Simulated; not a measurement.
Reactions of CH₉FSi₃ (`FC([SiH3])[SiH2][SiH3]`).

Computed with an electronic-structure code on PBE0-D4/def2-TZVP structures; ΔE is electronic, products minus reactants. CBS: MP2 limit from def2 TZ/QZ plus the TZ coupled-cluster correction, frozen cores. This one scheme is used for every species. DFT in def2-TZVPP. Elements past krypton have def2 core potentials. For In, Se outer-core shells are correlated without core-valence functions, which leaves a few kJ/mol of doubt a bond. Scalar relativity is left out up to krypton. One conformer a species, not always the lowest.

```json
{"reaction": "`FC([SiH3])[SiH2][SiH3]` + `BN` → `BN[SiH2][SiH3]` + `FC[SiH3]`", "PBE0-D4 (kJ/mol)": "-38"}
{"reaction": "`FC([SiH3])[SiH2][SiH3]` + `N[SiH2][SeH]` → `N[SiH2][Se][SiH3]` + `FC[SiH2][SiH3]`", "PBE0-D4 (kJ/mol)": "-81"}
{"reaction": "`FC([SiH3])[SiH2][SiH3]` + `CC1C=CS1` → `[SiH3]C1C=CS1` + `CC(F)[SiH2][SiH3]`", "PBE0-D4 (kJ/mol)": "-20"}
{"reaction": "`FC([SiH3])[SiH2][SiH3]` + `C[N]1[CH2][AlH]1` → `[SiH3][N]1[CH2][AlH]1` + `CC(F)[SiH2][SiH3]`", "PBE0-D4 (kJ/mol)": "-107"}
{"reaction": "`FC([SiH3])[SiH2][SiH3]` + `[CH3][In]([OH])[F]` → `[CH3][In]([F])[O][SiH3]` + `FC[SiH2][SiH3]`", "PBE0-D4 (kJ/mol)": "-109"}
{"reaction": "`FC([SiH3])[SiH2][SiH3]` + CH₃SH → `CS[SiH3]` + `FC[SiH2][SiH3]`", "PBE0-D4 (kJ/mol)": "-69"}
{"reaction": "`FC([SiH3])[SiH2][SiH3]` + CH₃SH → `[SiH3][SiH2]CS` + `FC[SiH3]`", "PBE0-D4 (kJ/mol)": "-5"}
{"reaction": "`FC([SiH3])[SiH2][SiH3]` + `N=C(O)F` → `N=C(F)O[SiH3]` + `FC[SiH2][SiH3]`", "PBE0-D4 (kJ/mol)": "-66"}
{"reaction": "`FC([SiH3])[SiH2][SiH3]` + `CC(C)F` → `F[SiH2]C(F)[SiH3]` + `CC(C)[SiH3]`", "PBE0-D4 (kJ/mol)": "-156"}
{"reaction": "`FC([SiH3])[SiH2][SiH3]` + CH₃NH₂ → `CN[SiH2][SiH3]` + `FC[SiH3]`", "PBE0-D4 (kJ/mol)": "-48"}
```

(1) Give the CCSD(T)/CBS values in the same order. (Estimate.)

Largest T1 diagnostic: 0.016, for `[CH3][In]([OH])[F]`.

Answers

(1) Computed: -45, -80, -21, -117, -119, -68, -7, -77, -178, -51 kJ/mol.

Wall-clock times of runs on species here (6 to 14 atoms): PBE0-D4/def2-TZVPP single point (24 runs), 0.35 to 9.5 s each on 2 to 4 threads, plus one NVIDIA H100 GPU for one of the runs; PBE0-D4/def2-TZVP vibrational analysis (17 runs), 7.5 s to 3.4 min each on 2 to 4 threads, plus one NVIDIA H100 GPU for one of the runs. They ran on various AMD EPYC, Arm Neoverse and Intel Xeon processors (where recorded). Some hosts and some GPUs were shared with other jobs. The program was a development build.
